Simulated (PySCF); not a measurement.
Compound: Nb(C5H4Me)2(OH)2, C12H16NbO2 (doublet state).
Bonds: Nb1–C2, Nb1–C4, Nb1–C5, Nb1–C6, Nb1–C7, Nb1–C15, Nb1–C17, Nb1–C18, Nb1–C19, Nb1–C20, Nb1–O28, Nb1–O30, C2–C3, C2–C4, C2–C7, C4–C5, C5–C6, C6–C7, C15–C16, C15–C17, C15–C20, C17–C18, C18–C19, C19–C20. Hydrogens: H8, H9, H10 on C3; H11 on C4; H12 on C5; H13 on C6; H14 on C7; H21, H22, H23 on C16; H24 on C17; H25 on C18; H26 on C19; H27 on C20; H29 on O28; H31 on O30.

Computed by this run: PBE0-D3(BJ)/def2-SVP geometry optimisation, gas phase, def2 core potentials past Kr in PySCF 2.14.0; unrestricted, density fitting, grid level 1; the optimiser is geomeTRIC in internal coordinates, started from a GFN2-xTB structure with every atom displaced at random (about 0.03 Å).

Step 0: E = -18319.8130 eV
```
atom  x, y, z in Å  |  force x, y, z in eV/Å
Nb1     0.2966   -0.0684    0.0163   -1.190   2.722  -0.256
C2     -0.2276    1.2679    2.2094    5.047   0.818   2.189
C3      0.3924    2.5712    2.5241    3.931  -0.432   1.266
C4     -1.3592    1.1162    1.5836   -7.870  -0.652  -3.090
C5     -1.7191   -0.2987    1.4339    3.184   2.416   1.047
C6     -0.6126   -0.9666    1.9795    0.273  -0.031   0.773
C7      0.3698   -0.0158    2.4339   -3.197  -0.007  -1.609
H8      1.2018    2.8501    1.7350   -1.351  -0.497   0.919
H9      1.0037    2.5151    3.5409   -1.145  -0.048  -1.847
H10    -0.2880    3.3705    2.6654   -1.127   1.032  -0.121
H11    -2.1854    1.8928    1.3896    1.716  -0.772  -0.013
H12    -2.6448   -0.7199    1.2173   -1.693  -0.704  -0.869
H13    -0.6442   -2.0102    2.1770    0.431  -1.146   0.103
H14     1.1779   -0.2144    3.0414    2.210  -0.507   1.077
C15    -0.0492   -1.3242   -2.2180   -0.224   3.384   0.070
C16     0.7367   -2.4891   -2.5093   -0.426  -1.315  -3.507
C17    -1.3086   -1.1861   -1.6469   -1.741  -2.146   0.719
C18    -1.7066    0.1617   -1.5047    4.436  -1.724  -1.213
C19    -0.6173    0.9091   -1.9994   -2.531   4.388   0.067
C20     0.3446    0.0600   -2.4042    3.681  -2.963  -1.702
H21     1.4202   -2.7021   -1.7642    1.866  -0.493   2.064
H22     1.2971   -2.4863   -3.5015   -0.443   0.610   1.005
H23     0.1001   -3.3601   -2.6538   -0.380  -0.417   0.316
H24    -1.9722   -2.0547   -1.4505    0.369   0.468   0.203
H25    -2.6230    0.4759   -1.2755   -3.904   1.513   1.343
H26    -0.6770    2.0349   -2.2249    0.387  -1.709   0.660
H27     1.2951    0.2705   -2.9258   -0.386   0.359   0.446
O28     1.7322    1.4224    0.0263   -1.578  -0.592  -0.295
H29     2.6244    1.1389    0.2009    0.539  -0.225   0.158
O30     1.7925   -1.2182    0.0219    0.239  -1.702   0.257
H31     2.6885   -0.9529   -0.1242    0.877   0.372  -0.159
```

Step 1: E = -18321.6284 eV
```
atom  x, y, z in Å  |  force x, y, z in eV/Å
Nb1     0.2835   -0.0467    0.0114   -0.930   0.642  -0.349
C2     -0.2242    1.2736    2.1830    1.053  -0.015   0.369
C3      0.4467    2.5592    2.4975    0.317   0.022   0.312
C4     -1.4338    1.1272    1.5175   -0.924  -1.464  -0.206
C5     -1.6955   -0.2840    1.3931    0.140   0.212   0.480
C6     -0.6131   -1.0016    1.9597   -0.260   0.026   0.279
C7      0.3368   -0.0308    2.4035   -0.638   0.127   0.313
H8      1.1904    2.7666    1.7121   -0.056   0.094  -0.194
H9      1.0118    2.4957    3.4397   -0.067  -0.072   0.059
H10    -0.2562    3.3984    2.5903   -0.042  -0.043  -0.152
H11    -2.1884    1.8702    1.2698    0.319   0.341  -0.203
H12    -2.6420   -0.7343    1.0990    0.082   0.037  -0.313
H13    -0.5992   -2.0821    2.1254    0.205   0.142  -0.104
H14     1.2192   -0.2506    3.0037    0.174   0.080  -0.304
C15    -0.0513   -1.2684   -2.1956   -0.039   1.039   0.149
C16     0.7327   -2.4882   -2.4806    0.094  -0.575  -0.478
C17    -1.3298   -1.1925   -1.5976    0.099  -0.039  -0.034
C18    -1.6920    0.1775   -1.4649    0.172  -0.221  -0.325
C19    -0.6290    0.9720   -1.9724   -0.769   0.075   0.074
C20     0.3775    0.0958   -2.4003    0.577  -1.517  -0.370
H21     1.4706   -2.6887   -1.6869   -0.019   0.117   0.085
H22     1.2764   -2.4044   -3.4350    0.050   0.137   0.052
H23     0.0875   -3.3769   -2.5900   -0.025   0.133   0.166
H24    -1.9628   -2.0501   -1.3547    0.121   0.091   0.142
H25    -2.6761    0.5260   -1.1584    0.108   0.129   0.194
H26    -0.6652    2.0453   -2.1238    0.161   0.185   0.205
H27     1.3285    0.3299   -2.8781   -0.021   0.263   0.148
O28     1.6252    1.3874    0.0134    0.206   0.231  -0.166
H29     2.5279    1.1035    0.1925    0.077   0.022   0.021
O30     1.8369   -1.2619    0.0310   -0.129  -0.329   0.170
H31     2.7457   -0.9780   -0.1108   -0.036   0.130  -0.023
```

Step 2: E = -18321.8073 eV
```
atom  x, y, z in Å  |  force x, y, z in eV/Å
Nb1     0.2623   -0.0445    0.0101   -0.607   0.766  -0.231
C2     -0.2225    1.2671    2.1809    0.467  -0.096   0.014
C3      0.4761    2.5425    2.4894   -0.191   0.060  -0.049
C4     -1.4429    1.1018    1.5041   -0.326  -0.528   0.022
C5     -1.7098   -0.2940    1.3898   -0.007  -0.152   0.369
C6     -0.6325   -1.0060    1.9698   -0.109  -0.061   0.123
C7      0.3131   -0.0333    2.4080   -0.156  -0.148   0.466
H8      1.2036    2.7386    1.6853    0.020   0.036  -0.102
H9      1.0277    2.4768    3.4338    0.023  -0.030   0.139
H10    -0.2318    3.3832    2.5511    0.061  -0.034  -0.025
H11    -2.1637    1.8617    1.2183    0.181   0.319  -0.170
H12    -2.6424   -0.7478    1.0492    0.162   0.099  -0.155
H13    -0.5920   -2.0856    2.1193    0.140   0.068  -0.070
H14     1.2228   -0.2517    2.9718    0.029   0.053  -0.270
C15    -0.0545   -1.2567   -2.1921    0.082   0.132   0.023
C16     0.7367   -2.4825   -2.4809    0.047  -0.146  -0.012
C17    -1.3295   -1.1933   -1.5854    0.185   0.082  -0.030
C18    -1.6950    0.1742   -1.4607   -0.178   0.008  -0.155
C19    -0.6408    0.9714   -1.9684   -0.244  -0.074  -0.037
C20     0.3768    0.0855   -2.4009    0.177  -0.534  -0.142
H21     1.4732   -2.6471   -1.6705   -0.098   0.042  -0.072
H22     1.2858   -2.3792   -3.4271    0.028   0.010  -0.037
H23     0.0904   -3.3705   -2.5607    0.026   0.060   0.047
H24    -1.9458   -2.0490   -1.3164    0.019  -0.047   0.107
H25    -2.6707    0.5340   -1.1212    0.263   0.009   0.058
H26    -0.6568    2.0510   -2.0854    0.111   0.103   0.137
H27     1.3332    0.3368   -2.8542    0.015   0.201   0.069
O28     1.6187    1.4111    0.0001    0.056  -0.122  -0.149
H29     2.5269    1.1382    0.1798   -0.035   0.018  -0.005
O30     1.8096   -1.2752    0.0485   -0.074  -0.186   0.142
H31     2.7124   -0.9682   -0.0921   -0.066   0.090  -0.006
```

**Question.** Estimate the geometry and energy of step 3. (The exact step hangs on the optimiser's Hessian estimate; all steps are aligned on step 2, rigid shifts and turns removed.)

**Answer.** E = -18321.9113 eV, largest force 0.830 eV/Å
```
atom  x, y, z in Å  |  force x, y, z in eV/Å
Nb1     0.2346   -0.0395    0.0123   -0.685   0.464  -0.069
C2     -0.2193    1.2519    2.1767   -0.053  -0.099  -0.195
C3      0.4902    2.5264    2.4656   -0.226   0.042  -0.139
C4     -1.4504    1.0816    1.4914    0.180   0.136   0.204
C5     -1.7227   -0.3073    1.4039   -0.122  -0.322   0.093
C6     -0.6497   -1.0201    1.9908   -0.054   0.060  -0.040
C7      0.2899   -0.0467    2.4266    0.212  -0.131   0.340
H8      1.2036    2.7086    1.6415    0.056  -0.004   0.072
H9      1.0318    2.4658    3.4196    0.022   0.050  -0.011
H10    -0.2168    3.3691    2.4990    0.057  -0.015   0.068
H11    -2.1124    1.8781    1.1486    0.117   0.021  -0.027
H12    -2.6307   -0.7584    1.0045    0.057   0.044  -0.026
H13    -0.5691   -2.0982    2.1116    0.017  -0.022  -0.028
H14     1.2342   -0.2616    2.9290   -0.023   0.006  -0.099
C15    -0.0538   -1.2452   -2.1899    0.170  -0.527  -0.080
C16     0.7449   -2.4740   -2.4866   -0.021   0.245   0.262
C17    -1.3227   -1.1899   -1.5690    0.073   0.078  -0.026
C18    -1.6974    0.1769   -1.4569   -0.267   0.054   0.038
C19    -0.6494    0.9757   -1.9590    0.208  -0.129  -0.161
C20     0.3755    0.0812   -2.3994   -0.021   0.377   0.031
H21     1.4796   -2.6073   -1.6684   -0.060  -0.041  -0.107
H22     1.2931   -2.3607   -3.4318   -0.025  -0.066  -0.044
H23     0.1009   -3.3613   -2.5352    0.019  -0.050  -0.051
H24    -1.9189   -2.0479   -1.2643   -0.008  -0.044   0.013
H25    -2.6511    0.5508   -1.0757    0.169  -0.068  -0.025
H26    -0.6332    2.0623   -2.0252    0.031  -0.017   0.034
H27     1.3389    0.3639   -2.8190   -0.002   0.069  -0.005
O28     1.5925    1.4092   -0.0266    0.181  -0.076  -0.110
H29     2.5029    1.1415    0.1505   -0.015   0.032  -0.006
O30     1.7669   -1.2904    0.0834    0.022  -0.084   0.093
H31     2.6566   -0.9454   -0.0546   -0.008   0.017  -0.002
```

The energy changes by -0.1041 eV. The first-order estimate −F·Δx gives -0.1757 eV and the mean of the old and new forces, exact on a quadratic surface, -0.1021 eV. The step makes an angle of 65° with the force vector and moves no atom by more than 0.088 Å.

What follows is the cost of the whole optimisation. The run took 63 min of wall time on one thread of an Arm Neoverse V2, no GPU, shared host with 96 logical CPUs at a one-minute load of 34, and the process peaked at 2.4 GiB of memory.
